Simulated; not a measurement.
`[CH3][Al]([OH])[AlH2]` + HBr → `[CH3][Al]([OH])[Br]` + `[AlH3]` at 600 K and 1 bar (cleavage of the Al–Al bond).

Gas-phase electronic energies from the program, PBE0-D4/def2-TZVP geometries. CCSD(T)/CBS adds triple-zeta CCSD(T) − MP2 to the extrapolated MP2 energy (def2 sets, frozen cores). This one scheme is used for every species. For Br outer-core shells are correlated without core-valence functions, which leaves a few kJ/mol of doubt a bond. Scalar relativity is left out up to krypton. Each species was taken in one conformer, which may not be the lowest.

| species | CCSD(T)/CBS energy (Eh) | H − E (kJ/mol) | S (J/(mol·K)) |
| --- | --- | --- | --- |
| `[CH3][Al]([OH])[AlH2]` | -600.90874 | 231.8 | 479.2 |
| HBr | -2573.91920 | 33.5 | 219.1 |
| `[CH3][Al]([OH])[Br]` | -2931.11374 | 187.6 | 429.4 |
| `[AlH3]` | -243.78045 | 74.2 | 242.3 |

H − E and S are ideal-gas, rigid-rotor, harmonic terms from PBE0-D4/def2-TZVP, for one conformer and one mirror image of each species. 1 Eh = 2625.50 kJ/mol, R = 8.31446 J/(mol·K).

**Question.** By hand: ΔE, ΔH, ΔS and ΔG.

**Answer.** ΔE = (-2931.11374) + (-243.78045) − (-600.90874) − (-2573.91920) = -0.06625 Eh = -173.9 kJ/mol. Δ(H − E) = 187.6 + 74.2 − 231.8 − 33.5 = -3.5, so ΔH = -177.4 kJ/mol. ΔS = 429.4 + 242.3 − 479.2 − 219.1 = -26.6 J/(mol·K). ΔG = -177.4 − 600 × (-26.6)/1000 = -161.4 kJ/mol.

**Question.** By hand: the equilibrium constant, and the temperature at which ΔG would vanish if ΔH and ΔS stayed fixed.

**Answer.** log₁₀ K = −ΔG/(RT ln 10) = 14.1. ΔG = 0 at ΔH/ΔS = 6669 K, far beyond where these terms or the molecules hold.

ΔH outweighs TΔS. A doubt of 5 kJ/mol in ΔE shifts log₁₀ K by 0.4 here. Other conformers and mirror images would add mixing entropy, several J/(mol·K) or more a flexible species. Modes under 60 cm⁻¹, often nearly free rotors, make the harmonic entropy too high. These are equilibria of isolated gas molecules and say nothing of rates. Largest T1 diagnostic: 0.012 (customary marks: 0.02 for closed shells, 0.045 for open ones).

Wall times of runs on species here (2 to 10 atoms): PBE0-D4/def2-TZVP relaxation (4 runs), 1.1 s to 3.6 min each; PBE0-D4/def2-TZVP vibrational analysis (4 runs), 3.5 s to 2.6 min each. They ran on 2 to 4 threads of various AMD EPYC and Arm Neoverse processors (where recorded). Some hosts were shared, and the program was a development build.
